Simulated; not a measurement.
Sn2+, configuration [Kr] 4d10 5s2 (the NIST ground configuration).

Method: Dirac Kohn-Sham, LDA (Slater exchange, Perdew-Wang correlation), spin-unpolarised, spherical densities, point nucleus; computed with a radial shooting solver on a logarithmic mesh with Libxc functionals.

Energy parts (eV):
part                       energy
total                 -167972.550
kinetic                176830.779
electron-nucleus      -407056.938
Hartree                 66589.767
exchange-correlation    -4336.159

Orbitals (lengths in bohr, moments of r in powers of bohr; <r^-3> diverges for s and p1/2):
| orbital | occ. | eigenvalue (eV) | <1/r> | <r^-3> | small-component weight |
|---|---|---|---|---|---|
| 1s1/2 | 2 | -28978.88 | 53.04 | - | 3.37e-02 |
| 2s1/2 | 2 | -4389.392 | 12.30 | - | 7.13e-03 |
| 2p1/2 | 2 | -4103.479 | 12.29 | - | 7.15e-03 |
| 2p3/2 | 4 | -3873.168 | 11.44 | 4297 | 6.83e-03 |
| 3s1/2 | 2 | -860.7803 | 4.344 | - | 2.06e-03 |
| 3p1/2 | 2 | -744.4622 | 4.256 | - | 2.00e-03 |
| 3p3/2 | 4 | -702.4141 | 4.048 | 799.4 | 1.92e-03 |
| 3d3/2 | 4 | -496.0321 | 3.897 | 125.7 | 1.80e-03 |
| 3d5/2 | 6 | -487.3427 | 3.844 | 117.3 | 1.78e-03 |
| 4s1/2 | 2 | -151.1511 | 1.711 | - | 5.61e-04 |
| 4p1/2 | 2 | -112.3910 | 1.594 | - | 5.00e-04 |
| 4p3/2 | 4 | -104.7332 | 1.526 | 145.4 | 4.72e-04 |
| 4d3/2 | 4 | -44.0131 | 1.234 | 15.70 | 3.25e-04 |
| 4d5/2 | 6 | -42.9556 | 1.216 | 14.47 | 3.18e-04 |
| 5s1/2 | 2 | -26.5243 | 0.5863 | - | 8.77e-05 |
| 5p1/2 | 0 | -18.6359 | 0.4936 | - | 6.34e-05 |
| 5p3/2 | 0 | -17.8983 | 0.4766 | 14.08 | 5.99e-05 |
| 6s1/2 | 0 | -8.8816 | 0.2602 | - | 2.39e-05 |

The highest occupied level is 5s1/2 at -26.524 eV. Summed over all electrons, <r^2> = 34.38 bohr^2, which gives a Langevin (diamagnetic) susceptibility term of -27.2 x 10^-6 cm^3/mol. The density falls to 0.001 e/bohr^3 at r = 3.67 bohr. For comparison, the ionisation energy in NIST's Atomic Spectra Database is 30.506 eV (measured). In exact Kohn-Sham theory the highest level is minus the ionisation energy, but local and semilocal functionals leave it too shallow, through self-interaction and a potential that decays too fast; potentials with the right tail come closer.

The calculation behind this needed 0.13 s of wall time on one thread of Arm Neoverse V2. The host was shared with other jobs.
